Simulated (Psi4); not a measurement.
C₆H₅O, charge -1, singlet, geometry from GFN2-xTB (a state made from the parent by changing its charge) (a gas-phase anion, which may not be bound at this level). Base run: Psi4 with PBE0/STO-3G.

Input for Psi4:
```
memory 2 GB

molecule {
-1 1
O     2.18772998    0.77056568    0.14399269
C     1.00035485    0.35234655    0.06584167
C    -0.04515596    1.09306027   -0.57422134
C    -1.33445772    0.62980775   -0.65437662
C    -1.69626729   -0.59746192   -0.11164545
C    -0.71393632   -1.35129632    0.51955478
C     0.58051804   -0.90449420    0.60945797
H     0.21270579    2.05532444   -1.00614464
H    -2.09237270    1.23364712   -1.15282369
H    -2.71799632   -0.95733692   -0.17889393
H    -0.98055295   -2.31599781    0.95056891
H     1.33004280   -1.51193511    1.10768575
}

set {
  basis sto-3g
}

energy('pbe0')
print_variables()
```

Each row names what was changed in the base input (with any setting that the change needs).

```json
[
 {"change": "base", "basis functions": "40", "E (Eh)": "-302.55829", "core-seconds (rough)": "10"},
 {"change": "basis = 3-21G", "basis functions": "73", "E (Eh)": "(withheld)", "core-seconds (rough)": "20"},
 {"change": "basis = 6-31G", "basis functions": "73", "E (Eh)": "(withheld)", "core-seconds (rough)": "20"},
 {"change": "basis = pcseg-1", "basis functions": "123", "E (Eh)": "-306.48311", "core-seconds (rough)": "20"},
 {"change": "basis = 6-31+G*", "basis functions": "143", "E (Eh)": "-306.55811", "core-seconds (rough)": "30"},
 {"change": "basis = 6-311G**", "basis functions": "156", "E (Eh)": "-306.61007", "core-seconds (rough)": "30"},
 {"change": "basis = def2-SVPD", "basis functions": "183", "E (Eh)": "-306.34193", "core-seconds (rough)": "40"},
 {"change": "basis = aug-cc-pVDZ", "basis functions": "206", "E (Eh)": "-306.58704", "core-seconds (rough)": "50"},
 {"change": "basis = aug-pcseg-1", "basis functions": "206", "E (Eh)": "(withheld)", "core-seconds (rough)": "50"},
 {"change": "basis = 6-311+G(2d,p)", "basis functions": "219", "E (Eh)": "-306.63389", "core-seconds (rough)": "50"},
 {"change": "basis = pcseg-2", "basis functions": "280", "E (Eh)": "-306.65589", "core-seconds (rough)": "60"},
 {"change": "basis = def2-TZVPP", "basis functions": "287", "E (Eh)": "-306.65839", "core-seconds (rough)": "90"},
 {"change": "basis = def2-TZVPD", "basis functions": "(withheld)", "E (Eh)": "(withheld)", "core-seconds (rough)": "80"}
]
```

### Question
Complete the blanks.

### Answer

- basis = 3-21G, E (Eh): -304.83205
- basis = 6-31G, E (Eh): -306.45035
- basis = aug-pcseg-1, E (Eh): -306.50098
- basis = def2-TZVPD, basis functions: 307
- basis = def2-TZVPD, E (Eh): -306.66092

Totals compare only among sets that treat the same electrons; sets with core potentials leave the core out.

A gas-phase anion may not be bound at this level; its values then depend on the basis.
